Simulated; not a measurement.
`CS[CH2][ZnH]` + CH₃OH → `C[O][ZnH]` + `CSC`  (ligand exchange at a Zn–C bond)

Gas-phase electronic energies from the program, PBE0-D4/def2-TZVP geometries. CCSD(T)/CBS adds triple-zeta CCSD(T) − MP2 to the extrapolated MP2 energy (def2 sets, frozen cores). This one scheme is used for every species. DFT in def2-TZVPP. Scalar relativity is left out up to krypton. Each species was taken in one conformer, which may not be the lowest.

(1) Is it downhill or uphill in electronic energy at CCSD(T)/CBS, and by how much? (An estimate is asked.)

(2) What do these levels give: revPBE-D4, BLYP-D4, CAM-B3LYP-D4, RPA@PBE/def2-TZVPP, MP2/CBS(def2), CCSD/CBS(def2)? (Best estimate.)

Largest T1 diagnostic among the species: 0.017.

Results:

(1) The program gave: Downhill: ΔE = -14.0 kcal/mol.

(2) Computed: revPBE-D4 -12.8, BLYP-D4 -15.0, CAM-B3LYP-D4 -15.9, RPA@PBE/def2-TZVPP -14.2, MP2/CBS(def2) -13.8, CCSD/CBS(def2) -14.7 kcal/mol.

The D4 term adds +1.1 kcal/mol with B3LYP and +0.6 kcal/mol with PBE0; it sums over pairs of atoms, weighted by their polarisabilities, and B3LYP, whose exchange is more repulsive, gets the larger term. At CCSD(T), def2-SVP lies −2.1 kcal/mol from the extrapolated value and def2-TZVPP −0.1 kcal/mol. In def2-TZVPP, CCSD(T) changes the Hartree–Fock value by +4.0 kcal/mol (the triples alone add +0.6 kcal/mol) and MP2 by +4.2 kcal/mol.

B3LYP here is the variant with VWN-RPA as its local correlation; programs differ in this.

Wall-clock times of runs on species here (6 to 10 atoms): CCSD(T)/def2-SVP single point (2 runs), 0.55 to 1.6 s each on 2 threads; PBE0-D4/def2-TZVP vibrational analysis (4 runs), 29 to 92 s each on 2 to 4 threads. The processor was AMD EPYC 7R13 (where recorded). Some hosts were shared, and the program was a development build.
